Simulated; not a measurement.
Reaction (formal loss of a carbene): `B[SiH](C)[SiH3]` → `B[SiH2][SiH3]` + `[CH2]` (triplet)

Isolated molecules relaxed with PBE0-D4/def2-TZVP; ΔE leaves out vibrations. CCSD(T)/CBS is the MP2 limit (def2-TZVPP, def2-QZVPP) plus CCSD(T) − MP2 in def2-TZVPP, frozen cores. This one scheme is used for every species. Functionals use def2-TZVPP. B3LYP here is the variant with VWN-RPA as its local correlation; programs differ in this. Triplets are unrestricted, without spin–orbit coupling.

`B[SiH](C)[SiH3]`:

Z-matrix (Å, degrees):
```
Si
C 1 1.882
Si 1 2.360 2 109.4
B 1 1.986 2 116.9 3 -112.8
H 1 1.493 2 110.5 3 115.7
H 2 1.092 1 110.5 3 61.8
H 2 1.092 1 111.2 3 -58.5
H 2 1.092 1 110.7 3 -178.6
H 3 1.489 1 110.9 2 -63.3
H 3 1.490 1 109.6 2 55.8
H 3 1.487 1 111.4 2 175.9
H 4 1.196 1 120.8 2 -161.1
H 4 1.197 1 121.4 2 25.7
```

`B[SiH2][SiH3]`:

Z-matrix (Å, degrees):
```
Si
Si 1 2.356
B 1 1.988 2 102.8
H 1 1.490 2 107.3 3 -121.5
H 1 1.490 2 107.3 3 121.4
H 2 1.488 1 110.0 3 -178.7
H 2 1.487 1 110.4 3 61.4
H 2 1.487 1 110.5 3 -58.7
H 3 1.195 1 120.8 2 87.2
H 3 1.195 1 120.9 2 -87.0
```

`[CH2]` (triplet):

Cartesian coordinates in Å:
```
C -0.142 -0.137 -0.193
H 0.622 -0.743 0.269
H -0.480 0.881 -0.076
```

CCSD(T)/CBS gives +471.5 kJ/mol.

**Question.** Another level gave +475.0 kJ/mol. Which?
A. ωB97X-V/def2-TZVPP
B. ωB97M-V/def2-TZVPP
C. r2SCAN/def2-TZVPP
D. B3LYP-D4/def2-TZVPP

**Answer.** B. ωB97M-V 475.0, ωB97X-V 480.2, B3LYP-D4 464.0, r2SCAN 449.1 kJ/mol.

Largest T1 diagnostic among the species: 0.014.

At CCSD(T), def2-SVP lies −28.6 kJ/mol from the extrapolated value and def2-TZVPP −12.6 kJ/mol. Leaving LDA and LC-ωPBE aside and taking each functional with its dispersion term where it has one, the values, not all of them listed here, spread over 33.5 kJ/mol, from r2SCAN0-D4 to ωB97X-V. LDA lies +71.1 kJ/mol from PBE without D4. From PBE to PBE0 (25 % exact exchange), in def2-TZVPP and without D4, ΔE moves by −8.1 kJ/mol.

CCSD(T)/CBS has its own doubt, a few kJ/mol and more with outer-core shells, so smaller differences from it don't rank the levels.

Wall times of runs on species here (3 to 13 atoms): CCSD(T)/def2-SVP single point (3 runs), 0.46 to 3.6 s each on 2 to 4 threads; PBE0-D4/def2-TZVPP single point (3 runs), 0.5 to 3.6 s each on 2 to 4 threads; CCSD(T)/def2-QZVPP single point, 5.5 s on 2 threads; B97M-V/def2-TZVPP single point (3 runs), 1.1 to 13 s each on 2 to 4 threads; MP2/def2-QZVPP single point (2 runs), 22 to 25 s each on 2 to 4 threads; PBE0-D4/def2-TZVP vibrational analysis (3 runs), 1.9 s to 2.6 min each on 2 to 4 threads. They ran on AMD EPYC 7R13 or Arm Neoverse V1. The hosts were shared, and the program was a development build.
